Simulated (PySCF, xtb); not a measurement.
CH5Ge2N, SMILES [CH]1=[N][GeH2][GeH2]1.

Harmonic wavenumbers (cm⁻¹) from GFN2-xTB in xtb at its own minimum, in rising order: 45, 151, 188, 219, 325, 361, 413, 455, 538, 603, 640, 786, 803, 844, 1159, 1564, 1665, 1718, 1749, 1840, 2976.

### Question
What does PySCF with PBE-D3(BJ)/def2-SVP give at its own minimum? (Estimate from the structure and the level; the computed values follow.)

### Answer
162, 245, 309, 338, 456, 493, 509, 560, 597, 660, 680, 830, 838, 848, 1213, 1571, 2010, 2037, 2044, 2068, 2947. Paired by order, the mean absolute difference is 116 cm⁻¹ and the zero-point energies are 27.2 and 30.6 kcal/mol.
